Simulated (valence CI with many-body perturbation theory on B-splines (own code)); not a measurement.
**E1 transitions of Rg⁴⁸⁺**

Computed by relativistic CI+MBPT: three valence electrons over a frozen Dirac-Fock core [Kr] 4d10 4f14, radial functions for each j: 11 s, 11 p, 10 d, 8 f, 5 g, 2 h, with the one-electron correlation potential Σ1 (screened to all orders), the two-electron term Σ2, the three-electron term Σ3, Breit, model QED; selected single and double excitations, second order for the rest, scaled by the run's own slope (own B-spline code, finite nucleus).

No measured spectrum was set against this ion. As an estimate, large intervals hold to a few tenths of a per cent, small ones and those within an open d or f shell to about a per cent. The list stops below the first excitations out of the core. The start configuration was taken from a lighter ion of the sequence.

Lines 1 to 9 of 9 in falling wavelength, among levels below 378.69 eV, chosen from the strongest by gf and those to the six lowest levels. Wavelengths and rates use the calculated energies. Electric multipoles are in the length gauge, E1 and E2 with the static RPA response of the core. Weak lines are less certain than strong ones. Lines between different terms over intervals too small for the method are left out, as are lines whose strength nearly cancels. The highest levels of a list are the least certain.

Levels are named by their leading jj configuration (3d3/2^4 stands for four electrons in 3d with j = 3/2), which in mixed levels can hold well under half, so a name can repeat and another be missing. Letters in brackets count levels of one name in rising energy.

```
λ vac (Å)                       Upper               Lower   A (s⁻¹)  S (a.u.) with core polarisation  S without
    125.9  (5s 5p1/2 5p3/2) J=3/2 [a]  (5s^2 5p3/2) J=3/2  5.06e+09                         1.99e-02   2.31e-02
    116.7      (5s 5p1/2 5p3/2) J=5/2  (5s^2 5p3/2) J=3/2  2.90e+10                         1.36e-01   1.59e-01
    111.9          (5s 5p1/2^2) J=1/2  (5s^2 5p1/2) J=1/2  6.62e+10                         9.15e-02   1.06e-01
    107.5  (5s 5p1/2 5p3/2) J=3/2 [b]  (5s^2 5p3/2) J=3/2  4.09e+10                         1.00e-01   1.16e-01
    106.9      (5s 5p1/2 5p3/2) J=1/2  (5s^2 5p3/2) J=3/2  4.63e+10                         5.59e-02   6.48e-02
    84.13          (5s^2 5p3/2) J=3/2  (5s 5p1/2^2) J=1/2  2.22e+08                         2.61e-04   2.99e-04
    34.76  (5s 5p1/2 5p3/2) J=3/2 [a]  (5s^2 5p1/2) J=1/2  5.21e+10                         4.32e-03   4.92e-03
    33.19  (5s 5p1/2 5p3/2) J=3/2 [b]  (5s^2 5p1/2) J=1/2  2.88e+12                         2.08e-01   2.37e-01
    33.14      (5s 5p1/2 5p3/2) J=1/2  (5s^2 5p1/2) J=1/2  4.23e+12                         1.52e-01   1.73e-01
```

The calculation behind this took 1.7 min (wall time) on one thread of Arm Neoverse V1. The host was shared, so the time is rough.
